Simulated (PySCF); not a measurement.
Spinor energies of Bh⁸²⁺ (bohrium, charge +82)

Start: [Ar] 3d7; 3d3/2 filled at m_j = -3/2, -1/2, +1/2, +3/2; 3d5/2 filled at m_j = +1/2, +3/2, +5/2. Calculated with PySCF 2.14 in an even-tempered Gaussian basis (14 s from 35 bohr⁻², ratio 2.8; 13 p from 45 bohr⁻², ratio 2.8; 8 d from 45 bohr⁻², ratio 2.8; 3 f from 150 bohr⁻², ratio 3): generalised Hartree-Fock with the X2C-1e Hamiltonian and a Gaussian nucleus; one run each with spin-orbit coupling (SO) switched off, then screened by Boettger's factors.

| spinor shell | electrons | ε, spin-free (eV) | ε, screened SO (eV) | weight of nominal j (screened SO) | rms radius, screened SO (bohr) |
| --- | --- | --- | --- | --- | --- |
| 1s1/2 | 2 | -176876.1 | -176654.6 | 1.000 | 0.0118 |
| 2s1/2 | 2 | -40639.3 | -40565.0 | 1.000 | 0.0482 |
| 2p1/2 | 2 | -33126.1 | -39582.5 | 1.000 | 0.0396 |
| 2p3/2 | 4 | -33126.1 | -31135.3 | 1.000 | 0.0511 |
| 3s1/2 | 2 | -15158.4 | -15136.3 | 1.000 | 0.121 |
| 3p1/2 | 2 | -13057.4 | -14726.2 | 1.000 | 0.114 |
| 3p3/2 | 4 | -13057.4 | -12518.3 | 1.000 | 0.136 |
| 3d3/2 | 4 | -11743.3 | -11975.6 | 0.999 | 0.115 |
| 3d5/2 | 3 | -11743.3 | -11574.3 | 1.000 | 0.120 |

```json
{"quantity": "E (hartree)", "spin-free": "-33787.48602", "screened SO": "-34048.37961"}
{"quantity": "M_J", "spin-free": "9/2", "screened SO": "9/2"}
{"quantity": "⟨J²⟩", "spin-free": "24.750", "screened SO": "24.750"}
{"quantity": "⟨L²⟩", "spin-free": "12.000", "screened SO": "17.061"}
{"quantity": "⟨S²⟩", "spin-free": "3.750", "screened SO": "2.632"}
```

Each row is a mean over spinors that exchange with the open shell spreads, by up to 61.718 eV (3p3/2).

Breit and QED terms are absent; they matter most for the inner s and p1/2 levels.

Densities and radii are taken from the X2C orbitals without a picture-change correction, which distorts them close to the nucleus.

Without spin-orbit coupling the j labels of p, d and f shells carry no meaning; the spin-free column gives the mean over the occupied spinors of each nl shell.

Time and hardware: of two timed runs behind this, the shorter took 7.8 s of wall time and the longer 16 s, on one thread of Arm Neoverse N1. The hosts were shared, so the times are rough. Work shared with other runs, such as the integrals, isn't counted.
